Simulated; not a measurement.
CH9BOSi2 (`C[SiH2]OB[SiH3]`). Total charge 0; spin multiplicity 1.

Z-matrix (Å, degrees):
```
C
Si 1 1.857
H 1 1.094 2 109.3
H 1 1.092 2 111.6 3 -119.4
H 1 1.092 2 111.6 3 119.4
O 2 1.667 1 112.4 3 -180.0
H 2 1.484 1 111.1 3 61.1
H 2 1.484 1 111.2 3 -61.0
B 6 1.344 2 134.3 1 -0.4
Si 9 2.032 6 120.6 2 -180.0
H 9 1.210 6 119.2 2 0.1
H 10 1.492 9 109.7 6 121.6
H 10 1.492 9 109.7 6 -121.4
H 10 1.489 9 113.8 6 0.1
```

(1) What are the harmonic wavenumbers in cm⁻¹ at PBE0-D4/def2-TZVP (finite differences of forces, unscaled)? (An estimate is asked.)

(2) Is this a minimum?

(3) Give the ideal-gas thermochemistry at 298.15 K and 1 bar (rigid rotor, harmonic oscillator; point group Cs, symmetry number 1).

(4) Rotational constants (cm⁻¹)?

Answers

(1) The program gave: 44, 65, 93, 106, 172, 192, 291, 449, 470, 500, 673, 690, 737, 762, 792, 830, 878, 881, 931, 935, 943, 967, 1131, 1280, 1387, 1442, 1446, 2196, 2198, 2217, 2235, 2235, 2510, 3052, 3134, 3144.

(2) Yes, all 36 modes are real.

(3) Zero-point energy 251.3 kJ/mol; H(298) − E = 278.0 kJ/mol; entropy 396.5 J/(mol·K), of which translation 166.8, rotation 116.5, vibration 113.2; G(298) − E = 159.8 kJ/mol. Modes under 100 cm⁻¹ are hindered rotations or soft bends, so the harmonic entropy is rough.

(4) 0.3093, 0.03626, 0.03341.

Wall times of runs on this molecule (14 atoms): PBE0-D4/def2-TZVP relaxation, 52 s; PBE0-D4/def2-TZVP vibrational analysis, 2.9 min. They ran on 4 threads of Arm Neoverse V2. The hosts were shared, so the times are rough. The program was a development build.
